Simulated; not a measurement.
`CB([SiH3])CF` + NH₃ → `NB([SiH3])CF` + CH₄  (ligand exchange at a B–C bond)

Isolated molecules relaxed with PBE0-D4/def2-TZVP; ΔE leaves out vibrations. CCSD(T)/CBS adds triple-zeta CCSD(T) − MP2 to the extrapolated MP2 energy (def2 sets, frozen cores). This one scheme is used for every species. DFT in def2-TZVPP. One conformer a species, not always the lowest.

`CB([SiH3])CF`:

```xyz
13

C     0.253    1.380   -0.926
B    -0.003    0.040   -0.170
Si    0.112   -0.114    1.847
C    -0.361   -1.222   -1.009
F    -0.576   -2.387   -0.283
H     1.257    1.752   -0.686
H    -0.421    2.157   -0.545
H     0.151    1.334   -2.014
H     1.136   -1.125    2.233
H    -1.199   -0.551    2.405
H     0.477    1.179    2.492
H     0.439   -1.420   -1.739
H    -1.265   -1.024   -1.606
```

NH₃:

Cartesian coordinates in Å:
```
N 0.141 0.238 0.055
H -0.859 0.394 0.019
H 0.412 -0.163 -0.835
H 0.306 -0.468 0.761
```

`NB([SiH3])CF`:

Z-matrix (Å, degrees):
```
Si
B 1 2.024
H 1 1.491 2 111.6
H 1 1.491 2 111.6 3 -119.6
H 1 1.492 2 111.1 3 120.2
C 2 1.577 1 121.5 3 59.9
N 2 1.384 1 120.8 3 -120.1
F 6 1.399 2 112.3 1 180.0
H 6 1.097 2 111.4 1 59.4
H 6 1.097 2 111.4 1 -59.5
H 7 1.005 2 124.4 1 0.0
H 7 1.009 2 121.1 1 180.0
```

CH₄:

Cartesian coordinates in Å:
```
C 0.000 0.000 0.000
H 1.073 -0.075 0.172
H -0.533 -0.525 0.792
H -0.246 -0.449 -0.962
H -0.295 1.049 -0.003
```

(1) Is it downhill or uphill in electronic energy at CCSD(T)/CBS, and by how much? (Best estimate.)

(2) What do these levels give: PBE-D4, r2SCAN-D4, ωB97X-V, ωB97M-V, B2PLYP, PBE0, MP2/def2-TZVPP, CCSD(T)/def2-TZVPP, HF/def2-QZVPP, HF/CBS(def2), MP2/CBS(def2), CCSD/CBS(def2)? (Best estimate.)

Largest T1 diagnostic among the species: 0.013.

Answers

(1) The program gave: Downhill: ΔE = -145.0 kJ/mol.

(2) The calculation gave: PBE-D4 -145.9, r2SCAN-D4 -146.8, ωB97X-V -145.0, ωB97M-V -146.3, B2PLYP -150.8, PBE0 -145.8, MP2/def2-TZVPP -149.4, CCSD(T)/def2-TZVPP -147.5, HF/def2-QZVPP -144.3, HF/CBS(def2) -144.2, MP2/CBS(def2) -146.9, CCSD/CBS(def2) -143.4 kJ/mol.

Wall times of runs on species here (4 to 13 atoms): B97M-V/def2-TZVPP single point (2 runs), 1 to 1.2 s each on 2 threads; PBE-D4/def2-TZVPP single point (4 runs), 0.3 to 2.8 s each on 2 to 4 threads; wB97X-V/def2-TZVPP single point (4 runs), 0.75 to 8.5 s each on 2 to 4 threads; wB97M-V/def2-TZVPP single point (4 runs), 0.9 to 13 s each on 2 to 4 threads; PBE0-D4/def2-TZVP relaxation (4 runs), 0.85 to 49 s each on 2 to 4 threads; CCSD(T)/def2-TZVPP single point (4 runs), 0.55 s to 3.6 min each on 2 to 4 threads. They ran on various AMD EPYC and Arm Neoverse processors (where recorded). Some hosts were shared with other jobs. The program was a development build.
